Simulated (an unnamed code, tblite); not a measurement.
## A ladder of methods for C2H3AlF2 (SMILES C=[CH][Al]([F])[F])

C2H3AlF2: 8 atoms, total charge 0, spin state singlet. SMILES: `C=[CH][Al]([F])[F]`. The coordinates come from a PBE0-D4/def2-TZVP relaxation.

Quantity: the vertical energy of the triplet above the singlet, in eV. The values are calculated.

| level | kind | program | value (eV) | less CCSD(T)/def2-SVP | CPU time (all runs) |
| --- | --- | --- | --- | --- | --- |
| IPEA1-xTB | semi-empirical | tblite | 5.65 | +1.29 | – |
| SVWN5/def2-SVP | LDA | unnamed code | 4.55 | +0.19 | 4.7 s |
| BLYP/def2-SVP | GGA | unnamed code | 4.32 | -0.04 | 6.8 s |
| r2SCAN/def2-SVP | meta-GGA | unnamed code | 3.95 | -0.41 | 13 s |
| r2SCAN0/def2-SVP | hybrid meta-GGA | unnamed code | 3.83 | -0.53 | 15 s |
| CAM-B3LYP/def2-SVP | range-separated hybrid | unnamed code | 4.17 | -0.19 | 9.2 s |
| B2PLYP/def2-SVP | double hybrid | unnamed code | 4.29 | -0.07 | 11 s |
| RPA@PBE0/def2-SVP | RPA | unnamed code | 4.25 | -0.11 | 14 s |
| CCSD(T)/def2-SVP | coupled cluster or CI | unnamed code | 4.36 | 0.00 | 50 s |

CCSD(T)/def2-SVP is the highest level here, not the true value. The values span 3.83 to 5.65 eV. CPU times are rough (shared hosts, several kinds of processor): they show what a rung costs within a factor of a few.

Hardware for the timed runs behind this: one thread of AMD EPYC 9R45 (Zen 5). The machines were shared with other jobs. The unnamed code was a development build.
